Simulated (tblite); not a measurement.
Species: C7H15OPSi.
Structure used (GFN2-xTB), in Å, numbered top down from 1:
```
atom  x, y, z in Å
C1    -3.4944   -0.4505    0.5824
C2    -2.1037    0.1535    0.7226
P3    -1.3160    0.4791   -0.9462
C4    -0.5950   -1.2183   -1.2954
C5     0.7583   -1.3349   -0.5927
C6     1.1898    0.0580   -0.2202
O7     2.4346    0.3287    0.2619
C8     3.4142   -0.6799    0.2493
C9     0.2970    1.0506   -0.3238
Si10   0.7006    2.8208    0.1407
H11   -3.9489   -0.6009    1.5603
H12   -3.4518   -1.4119    0.0736
H13   -4.1347    0.2100    0.0013
H14   -2.1656    1.1226    1.2253
H15   -1.4502   -0.4924    1.3156
H16   -0.4666   -1.2918   -2.3783
H17   -1.2906   -2.0024   -0.9940
H18    1.4909   -1.8195   -1.2424
H19    0.6792   -1.9391    0.3177
H20    4.2982   -0.2372    0.7062
H21    3.1099   -1.5551    0.8318
H22    3.6594   -0.9932   -0.7711
H23    1.8321    3.3016   -0.6539
H24    1.0306    2.8923    1.5677
H25   -0.4885    3.6341   -0.1292
```

Computed values, GFN2-xTB/tblite, gas phase, harmonic and unscaled. Errors from tens to a few hundred cm⁻¹ against measured bands are possible. Modes of hydrogen on silicon can be 10 to 20 % off. One conformer, not necessarily the lowest.

Harmonic wavenumbers (cm⁻¹): 46.4, 56.7, 72.8, 91.3, 94.6, 105.8, 132.4, 175.6, 203.8, 228.2, 236.9, 286.9, 313.4, 373.8, 437.4, 463.8, 526.7, 539.2, 566.1, 605.1, 656.9, 707.7, 732.5, 776.0, 781.5, 785.2, 794.2, 892.9, 928.1, 987.7, 1008.1, 1012.0, 1047.5, 1071.1, 1085.2, 1110.9, 1118.6, 1149.0, 1170.7, 1219.6, 1224.0, 1246.1, 1249.0, 1306.7, 1405.5, 1408.9, 1445.5, 1449.9, 1468.1, 1477.8, 1482.6, 1498.4, 1500.9, 1626.6, 2229.5, 2240.3, 2251.4, 2918.6, 2927.9, 2935.0, 2944.8, 2952.8, 2954.2, 2964.4, 2979.3, 3013.1, 3020.8, 3024.9, 3032.6.

A = 1283, B = 710.2, C = 527.8 MHz; mass 174.063 u (most abundant isotopes); point group C1, symmetry number 1.

Q: Zero-point energy?

A: ½Σν̃ = 43386 cm⁻¹ = 519.01 kJ/mol.

Q: Give the ideal-gas entropy at 500 K and 1 bar in the rigid-rotor, harmonic-oscillator model (classical rotation).

A: Translation 183.95, rotation 135.65, vibration 312.49: S = 632.1 J/(mol K).

Q: And Cp and H(500 K) − H(0)?

A: Cp = 318.14 J/(mol K), of which vibrations give 284.89 (their classical limit is 69 R = 573.7); H(500 K) − H(0) = 93.73 kJ/mol without the zero-point energy, 77.10 from vibrations.

Q: Blend soft modes into free rotors: weight 1/[1 + (100 cm⁻¹/ν̃)⁴] for the oscillator and the rest for a rotor with moment μB/(μ + B), μ = h/(8π²ν), B = 10⁻⁴⁴ kg m². What vibrational entropy results?

A: 285.35 J/(mol K) in place of 312.49, which changes −T·S at 500 K by +13.57 kJ/mol.

Q: Which modes carry the vibrational entropy at 500 K?

A: 46.4 cm⁻¹: 25.06; 56.7 cm⁻¹: 23.40; 72.8 cm⁻¹: 21.33; 91.3 cm⁻¹: 19.45; 94.6 cm⁻¹: 19.16; 105.8 cm⁻¹: 18.23 J/(mol K); the other 63 give 185.86 together.

Hindered rotation and anharmonicity are outside this model. Other conformers, if any are populated, would add a mixing term that is left out. The structure is chiral; the term R ln 2 for an equal mix with its mirror image is left out.

Timing: the GFN2-xTB harmonic vibrations run behind this (25 atoms in its input) took 1.6 s of wall time on one thread of Arm Neoverse V1, with a peak memory of 0.18 GiB. The host was shared with other jobs, which can slow a run.
